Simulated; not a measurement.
Fm II, configuration [Rn] 5f11 7s1.5 7p0.5 (fractional occupations, a model configuration).

All-electron calculation, scalar-relativistic Kohn-Sham, PBEsol, spin-polarised, spherical densities, finite nucleus; open shells are filled with parallel spins first (spin-orbit coupling, left out, can overturn this in heavy ions); Fermi nuclear charge, rms radius 5.89 fm (estimated from 0.836 A^(1/3) + 0.57 fm). Program: a radial shooting solver on a logarithmic mesh with Libxc functionals.

Energy parts (eV):
part                       energy
total                  -943807.01
kinetic                1152984.98
electron-nucleus      -2427955.84
Hartree                 345910.35
exchange-correlation    -14746.51

Orbitals (lengths in bohr, moments of r in powers of bohr; r(90%) holds 90 % of the orbital's charge):
| orbital | occ. | eigenvalue (eV) | r(90%) | <1/r> |
|---|---|---|---|---|
| 1s up | 1 | -142529.2 | 0.0225 | 143.7 |
| 1s down | 1 | -142529.2 | 0.0225 | 143.7 |
| 2s up | 1 | -27554.39 | 0.0790 | 33.94 |
| 2s down | 1 | -27554.36 | 0.0790 | 33.94 |
| 2p up | 3 | -22157.63 | 0.0789 | 26.91 |
| 2p down | 3 | -22157.60 | 0.0789 | 26.91 |
| 3s up | 1 | -7147.955 | 0.192 | 12.40 |
| 3s down | 1 | -7147.515 | 0.192 | 12.40 |
| 3p up | 3 | -5677.906 | 0.204 | 10.45 |
| 3p down | 3 | -5677.438 | 0.204 | 10.45 |
| 3d up | 5 | -4561.393 | 0.193 | 9.592 |
| 3d down | 5 | -4561.017 | 0.193 | 9.593 |
| 4s up | 1 | -1915.579 | 0.399 | 5.435 |
| 4s down | 1 | -1915.280 | 0.399 | 5.435 |
| 4p up | 3 | -1436.963 | 0.439 | 4.665 |
| 4p down | 3 | -1436.702 | 0.439 | 4.665 |
| 4d up | 5 | -1011.735 | 0.464 | 4.208 |
| 4d down | 5 | -1011.444 | 0.464 | 4.208 |
| 4f up | 7 | -581.6374 | 0.467 | 3.869 |
| 4f down | 7 | -581.1999 | 0.467 | 3.869 |
| 5s up | 1 | -451.2176 | 0.798 | 2.517 |
| 5s down | 1 | -449.8996 | 0.798 | 2.520 |
| 5p up | 3 | -297.5810 | 0.913 | 2.137 |
| 5p down | 3 | -295.9354 | 0.912 | 2.140 |
| 5d up | 5 | -151.9104 | 1.08 | 1.796 |
| 5d down | 5 | -150.0338 | 1.08 | 1.799 |
| 6s up | 1 | -73.7964 | 1.76 | 1.074 |
| 6s down | 1 | -72.1844 | 1.77 | 1.069 |
| 6p up | 3 | -37.6059 | 2.26 | 0.8294 |
| 6p down | 3 | -36.4257 | 2.27 | 0.8231 |
| 5f up | 7 | -19.4710 | 1.69 | 1.248 |
| 5f down | 4 | -17.6637 | 1.72 | 1.241 |
| 7s up | 1 | -11.9731 | 4.69 | 0.3825 |
| 7s down | 0.5 | -11.1002 | 4.73 | 0.3825 |
| 7p up | 0.5 | -6.6721 | 6.38 | 0.2790 |
| 7p down | 0 | -5.8612 | 6.56 | 0.2729 |

The highest occupied level is 7p up at -6.672 eV. Summed over all electrons, <r^2> = 77.75 bohr^2, which gives a Langevin (diamagnetic) susceptibility term of -61.6 x 10^-6 cm^3/mol. The electron density at the nucleus is 1.366e+07 e/bohr^3 (large components only).

Run time: the calculation behind this took 0.38 s (wall time) on one thread (processor not recorded).
